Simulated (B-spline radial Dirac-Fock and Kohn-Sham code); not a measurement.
These are calculated numbers from a radial B-spline solver; the model is multi-electron Dirac-Fock with separately optimised hole states, Breit and Lamb-shift corrections added in first order. Free neutral atoms.

Q: Order these X-ray lines by photon energy, lowest first.
A. Pt Kβ1
B. Dy Kβ2'
C. Tm Kβ2'
D. Yb Kα1
E. Ac Kβ1
F. Gd Kβ2'

A: F (49956.5 eV), D (52385.1 eV), B (53482.7 eV), C (59047.4 eV), A (75738.8 eV), E (102829.1 eV).
